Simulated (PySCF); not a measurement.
Isomers of C7H12NPSi.

All values: PBE0/pcSseg-1 (PySCF) at GFN2-xTB geometries, gas phase, one conformer each.

Task: Rank by dipole moment, lowest first.
A. `C[Si](C)(C)C1=NC=PC=C1`
B. `C[Si](C)(C)C1=CN=CP=C1`
C. `[CH3:1][SiH2:2][P:3]([CH3:4])[c:5]1[cH:6][cH:7][cH:8][n:9][cH:10]1` with C1–Si2–P3–C4 -68°, Si2–P3–C5–C6 -72°
D. `C[Si](C)(C)c1cpccn1`
E. `[CH3:1][N:2]([SiH2:3][PH2:4])[c:5]1[cH:6][cH:7][cH:8][cH:9][cH:10]1` with C1–N2–Si3–P4 -152°, N2–Si3–P4–H -115° and 153°, C1–N2–C5–C6 27°

Result: D (0.31 D), E (1.40 D), A (1.71 D), C (2.05 D), B (2.48 D).

Task: Rank by the lowest IAO charge on any atom, lowest value first.
A. `C[Si](C)(C)c1ccpcn1`
B. `[CH3:1][CH:2]([CH3:3])[c:4]1[cH:5][n:6][c:7]([SiH3:8])[cH:9][p:10]1` with C1–C2–C4–C5 121°
C. `[CH3:1][SiH2:2][P:3]([CH3:4])[c:5]1[cH:6][cH:7][cH:8][n:9][cH:10]1` with C1–Si2–P3–C4 -68°, Si2–P3–C5–C6 -72°
D. `[CH3:1][N:2]([SiH2:3][PH2:4])[c:5]1[cH:6][cH:7][cH:8][cH:9][cH:10]1` with C1–N2–Si3–P4 -152°, N2–Si3–P4–H -115° and 153°, C1–N2–C5–C6 27°

Result: A (-0.727 e), C (-0.712 e), D (-0.467 e), B (-0.415 e).

Task: Rank by the highest IAO charge on any atom, lowest value first.
A. `[CH3:1][CH:2]([CH3:3])[c:4]1[cH:5][n:6][c:7]([SiH3:8])[cH:9][p:10]1` with C1–C2–C4–C5 121°
B. `[CH3:1][SiH2:2][P:3]([CH3:4])[c:5]1[cH:6][cH:7][cH:8][n:9][cH:10]1` with C1–Si2–P3–C4 -68°, Si2–P3–C5–C6 -72°
C. `C[Si](C)(C)c1ncccp1`
D. `[CH3:1][N:2]([SiH2:3][PH2:4])[c:5]1[cH:6][cH:7][cH:8][cH:9][cH:10]1` with C1–N2–Si3–P4 -152°, N2–Si3–P4–H -115° and 153°, C1–N2–C5–C6 27°

Result: B (+0.582 e), A (+0.613 e), D (+0.699 e), C (+1.071 e).

All values together:

| SMILES | μ (D) | HOMO (eV) | LUMO (eV) | lowest IAO charge (e) | highest IAO charge (e) | lowest Hirshfeld charge (e) | highest Hirshfeld charge (e) |
| --- | --- | --- | --- | --- | --- | --- | --- |
| C[Si](C)(C)c1ccpcn1 | 1.71 | -6.80 | -1.93 | -0.727 (C) | +1.072 (Si) | -0.218 (C) | +0.405 (Si) |
| CN([SiH2]P)c1ccccc1 | 1.40 | -5.95 | -0.25 | -0.467 (N) | +0.699 (Si) | -0.155 (N) | +0.315 (Si) |
| C[Si](C)(C)c1cncpc1 | 2.48 | -6.95 | -1.80 | -0.721 (C) | +1.066 (Si) | -0.216 (C) | +0.412 (Si) |
| CC(C)c1cnc([SiH3])cp1 | 1.53 | -7.07 | -2.06 | -0.415 (C) | +0.613 (Si) | -0.152 (N) | +0.307 (Si) |
| C[SiH2]P(C)c1cccnc1 | 2.05 | -6.47 | -0.86 | -0.712 (C) | +0.582 (Si) | -0.212 (C) | +0.284 (Si) |
| C[Si](C)(C)c1cpccn1 | 0.31 | -6.97 | -2.01 | -0.721 (C) | +1.071 (Si) | -0.218 (C) | +0.406 (Si) |
| C[Si](C)(C)c1ncccp1 | 1.29 | -6.59 | -1.83 | -0.721 (C) | +1.071 (Si) | -0.220 (C) | +0.395 (Si) |

Conformers: `[CH3:1][N:2]([SiH2:3][PH2:4])[c:5]1[cH:6][cH:7][cH:8][cH:9][cH:10]1` with C1–N2–Si3–P4 -152°, N2–Si3–P4–H -115° and 153°, C1–N2–C5–C6 27°; `[CH3:1][CH:2]([CH3:3])[c:4]1[cH:5][n:6][c:7]([SiH3:8])[cH:9][p:10]1` with C1–C2–C4–C5 121°; `[CH3:1][SiH2:2][P:3]([CH3:4])[c:5]1[cH:6][cH:7][cH:8][n:9][cH:10]1` with C1–Si2–P3–C4 -68°, Si2–P3–C5–C6 -72°.

Run times: 7 timed runs behind this (PBE0/pcSseg-1 NMR shielding; inputs of 22 atoms) needed 34 s to 2 min of wall time each (median 62 s), on one thread of various AMD EPYC, Arm Neoverse and Intel Xeon processors (where recorded). Some hosts were shared with other jobs, which can slow a run.
